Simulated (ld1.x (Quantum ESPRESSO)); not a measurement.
Configuration tests for N (ultrasoft)

```json
{
 "Element": "N",
 "Generator": "ld1.x (Quantum ESPRESSO) 7.5",
 "Type": "ultrasoft",
 "Functional": "PBE",
 "Relativity": "scalar-relativistic",
 "Frozen core": "[He]",
 "Valence charge": "5",
 "Reference configuration": "2s2 2p3",
 "Partial waves": "2s (bound): rcut 0.85, rcutus 1.05 bohr; 2s channel at -0.8 Ry: rcut 0.85, rcutus 1.05 bohr; 2p (bound): rcut 2.55, rcutus 2.85 bohr; 2p channel at 0.8 Ry: rcut 2.55, rcutus 2.85 bohr; 3d channel at 0.45 Ry: rcut 2.25, rcutus 2.60 bohr",
 "Local potential": "all-electron potential smoothed inside 1.20 bohr (lloc = -2)",
 "Core correction": "a·sin(br)/r model core, default radius (core density twice the valence density)",
 "Augmentation charge": "built from norm-conserving waves at rcut, not smoothed further"
}
```

Energies are relative to the spin-unpolarised reference configuration 2s2 2p3; without spin polarisation the order of configurations can differ from experiment. The frozen-core shift is the all-electron ΔE with the core orbitals held at their reference shape minus the fully relaxed ΔE.

```tsv
valence configuration	charge	ΔE all-electron (eV)	error AE − PS (meV)	frozen-core shift (meV)
2s2 2p2	+1	13.591	-181	+0.1
2s2 2p1	+2	42.445	+302	+1.8
2s2 2p0	+3	89.528	+3518	+10.0
2s1 2p4	0	11.508	-48	+0.4
2s1 2p3	+1	25.372	-752	+0.6
2s0 2p5	0	23.041	-200	+1.6
2s1 2p0	+4	167.346	+5594	+33
```

Levels in the configuration 2s2 2p0:

```json
{"level": "2s", "all-electron (eV)": "-68.125", "pseudo (eV)": "-66.248"}
```

These tests converged, but a pseudo level misses the all-electron one widely, so the file describes the atom poorly there or has found another state: 2s1 2p0: empty 2p by 8.7 eV.

A Bessel basis up to 400 Ry misses an occupied level by 0.56 Ry, so cutoffs and ghosts were not judged.

Cost: the run behind this needed 1.1 s on one thread (processor not recorded).
